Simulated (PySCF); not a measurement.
A series of related molecules.

All values: CAM-B3LYP/def2-SVPD (PySCF) at GFN2-xTB geometries, gas phase, one conformer each. Core orbitals are frozen in the response; Δα² is half the sum of the squared differences of the principal polarisabilities.

**Question.** Rank by polarisability anisotropy Δα, highest first.
A. acetyl chloride (`CC(=O)Cl`)
B. `C(Cl)(C#CC)=O`
C. `[CH3:1][CH:2]([CH3:3])[C:4](=[O:5])[Cl:6]` with C1–C2–C4–O5 107°
D. `[CH3:1][C:2]([F:3])([F:4])[C:5](=[O:6])[Cl:7]` with C1–C2–C5–O6 -97°
E. `[CH3:1][CH2:2][CH2:3][CH2:4][C:5](=[O:6])[Cl:7]` with C1–C2–C3–C4 180°, C2–C3–C4–C5 180°, C3–C4–C5–O6 0°

**Answer.** B (7.00 Å³), E (4.98 Å³), C (2.94 Å³), A (2.55 Å³), D (2.22 Å³).

**Question.** Rank by dipole moment, lowest first.
A. `[CH3:1][C:2]([F:3])([F:4])[C:5](=[O:6])[Cl:7]` with C1–C2–C5–O6 -97°
B. `[CH3:1][C@H:2]([F:3])[C:4](=[O:5])[Cl:6]` with C1–C2–C4–O5 106°
C. formyl chloride (`O=CCl`)
D. acetyl chloride, `CC(=O)Cl`
E. `CC#CC(Cl)=O`

**Answer.** C (1.95 D), A (2.68 D), D (2.88 D), B (3.08 D), E (4.61 D).

**Question.** Rank by mean static polarisability, highest first.
A. `CC(=O)Cl`
B. `C[C@H](F)C(=O)Cl`
C. `CCCCC(=O)Cl`
D. `C(C)#CC(=O)Cl`
E. `O=CCl`
F. `C(C)(C)C(=O)Cl`

**Answer.** C (11.66 Å³), D (9.99 Å³), F (9.71 Å³), B (8.08 Å³), A (6.33 Å³), E (4.58 Å³).

All values together:

```json
{"SMILES": "CC#CC(=O)Cl", "formula": "C4H3ClO", "μ (D)": "4.61", "HOMO (eV)": "-9.71", "LUMO (eV)": "-1.09", "α (Å³)": "9.99", "Δα (Å³)": "7.00", "electrons": "52", "α per electron (Å³)": "0.192"}
{"SMILES": "C[C@H](F)C(=O)Cl", "formula": "C3H4ClFO", "μ (D)": "3.08", "HOMO (eV)": "-10.33", "LUMO (eV)": "-0.34", "α (Å³)": "8.08", "Δα (Å³)": "2.41", "electrons": "56", "α per electron (Å³)": "0.144"}
{"SMILES": "CC(C)C(=O)Cl", "formula": "C4H7ClO", "μ (D)": "3.04", "HOMO (eV)": "-9.91", "LUMO (eV)": "0.07", "α (Å³)": "9.71", "Δα (Å³)": "2.94", "electrons": "56", "α per electron (Å³)": "0.173"}
{"SMILES": "O=CCl", "formula": "CHClO", "μ (D)": "1.95", "HOMO (eV)": "-10.51", "LUMO (eV)": "-0.46", "α (Å³)": "4.58", "Δα (Å³)": "2.45", "electrons": "32", "α per electron (Å³)": "0.143"}
{"SMILES": "CC(F)(F)C(=O)Cl", "formula": "C3H3ClF2O", "μ (D)": "2.68", "HOMO (eV)": "-10.57", "LUMO (eV)": "-0.82", "α (Å³)": "8.12", "Δα (Å³)": "2.22", "electrons": "64", "α per electron (Å³)": "0.127"}
{"SMILES": "CCCCC(=O)Cl", "formula": "C5H9ClO", "μ (D)": "3.14", "HOMO (eV)": "-9.98", "LUMO (eV)": "0.11", "α (Å³)": "11.66", "Δα (Å³)": "4.98", "electrons": "64", "α per electron (Å³)": "0.182"}
{"SMILES": "CC(=O)Cl", "formula": "C2H3ClO", "μ (D)": "2.88", "HOMO (eV)": "-10.10", "LUMO (eV)": "0.00", "α (Å³)": "6.33", "Δα (Å³)": "2.55", "electrons": "40", "α per electron (Å³)": "0.158"}
```

Conformers: `[CH3:1][C@H:2]([F:3])[C:4](=[O:5])[Cl:6]` with C1–C2–C4–O5 106°; `[CH3:1][CH:2]([CH3:3])[C:4](=[O:5])[Cl:6]` with C1–C2–C4–O5 107°; `[CH3:1][C:2]([F:3])([F:4])[C:5](=[O:6])[Cl:7]` with C1–C2–C5–O6 -97°; `[CH3:1][CH2:2][CH2:3][CH2:4][C:5](=[O:6])[Cl:7]` with C1–C2–C3–C4 180°, C2–C3–C4–C5 180°, C3–C4–C5–O6 0°.

**Question.** How closely does the mean polarisability follow the number of electrons in this set?

**Answer.** The correlation coefficient is 0.82; α per electron runs from 0.127 to 0.192 Å³.

Timing: 7 timed runs behind this (TDDFT CAM-B3LYP/def2-SVPD; inputs of 4 to 16 atoms) took 2.7 s to 2 min of wall time each (median 34 s), on one thread of Arm Neoverse V1 or Arm Neoverse V2 (where recorded). Some hosts were shared, so the times are rough.
